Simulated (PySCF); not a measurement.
NMR problem set

A single conformation, relativity neglected, no solvent, rapidly exchanging positions averaged. GFN2-xTB structure; shielding tensors at PBE0/pcSseg-1 (GIAO); PySCF 2.14.0 with density-fitted response routines.

Chemical shifts δ = σref − σ; 1H (σ = 31.72 ppm) and 13C (σ = 186.93 ppm) against TMS, all at this level. Splittings of carbon signals by F and P are missing where no couplings were computed. Where no couplings were computed, multiplicities follow the n + 1 count of equivalent neighbours, and m marks all less simple cases (inequivalent or close neighbours, rings, F or P nearby). Acid and N–H amide carbonyl carbons lie up to 10 ppm further downfield in solution (hydrogen bonding). Shifts are as computed. Against solution values, carbons near 30 ppm lie about +3 ppm off and those near 130 ppm about +5 ppm. Of 1211 compounds with measured shifts, 218 miss one by over three times the rms of a fit or turn the order of signals round; such compounds aren't used in these exercises. OH and NH positions are gas-phase values without hydrogen bonding to other molecules.

Question: C3H5NO3Si. 1H NMR (300 MHz, computed): δ 6.75 (br s, 1H), 5.18 (s, 1H), 5.08 (s, 3H). 13C{1H} NMR (computed): δ 174.9 (C), 119.4 (C), 60.7 (CH). Identify the compound.

Answer: SMILES N#C[C@@H](O[SiH3])C(=O)O. The formula gives 3 degrees of unsaturation (no ring in the answer). 3 carbon signals for 3 carbons: no two carbons are equivalent. Carbon types of the structure: 2 × C, 1 × CH, leaving 4 H on heteroatoms. δC 174.9: carboxylic acid carbon; lone-pair donation from the attached heteroatom keeps it upfield of a ketone carbonyl. δC 119.4: nitrile carbon; this is the usual window of a C≡N carbon, which has no attached hydrogen. δC 60.7: sp3 CH bonded to O, α to a carbonyl; deshielded by the electronegative neighbour. δH 6.75: hydrogen on an acid hydroxyl oxygen; exchangeable, gas-phase position.

This is the structure that produced the data.

Question: C6H4F3P. 1H NMR (500 MHz, computed): δ 9.47 (m, 2H), 8.55 (m, 2H). 13C{1H} NMR (computed): δ 166.1 (CH), 136.7 (C), 136.1 (CH), 134.4 (C). Identify the compound.

Answer: SMILES FC(F)(F)c1ccpcc1. 4 carbon signals for 6 carbons: some carbons are equivalent by symmetry or fast rotation. Carbon types of the structure: 2 × C, 4 × CH, which accounts for all hydrogens. δC 166.1, 136.1: aromatic CH. δC 136.7: substituted aromatic carbon. δC 134.4: CF3 carbon; 3 electronegative neighbours deshield it. δH 9.47, 8.55: hydrogen on an aromatic CH; the ring current deshields protons in the ring plane.

This is the structure that produced the data.

Question: C4H4F3N3. 1H NMR (500 MHz, computed): δ 7.78 (s, 2H), 4.94 (m, 2H). 13C{1H} NMR (computed): δ 140.4 (CH), 132.1 (C), 58.6 (CH2). Give a structure.

Answer: `FC(F)(F)Cn1nccn1`. The formula gives 3 degrees of unsaturation (1 ring in the answer). 3 carbon signals for 4 carbons: some carbons are equivalent by symmetry or fast rotation. Carbon types of the structure: 1 × C, 2 × CH, 1 × CH2, which accounts for all hydrogens. δC 140.4: aromatic CH next to a ring nitrogen; the adjacent pyridine-type nitrogen withdraws density from it. δC 132.1: CF3 carbon; 3 electronegative neighbours deshield it. δC 58.6: sp3 CH2 bonded to N; the inductive effect lowers its shielding. δH 4.94: hydrogen on an sp3 CH2 bonded to N; its carbon carries N, hence the downfield position.

The data come from this structure; uniqueness wasn't tested.

Time and hardware: 3 timed runs behind this (PBE0/pcSseg-1 NMR shielding; inputs of 13 to 14 atoms) needed 31 to 47 s of wall time each, on one thread of Arm Neoverse V1 (where recorded). Some hosts were shared with other jobs.
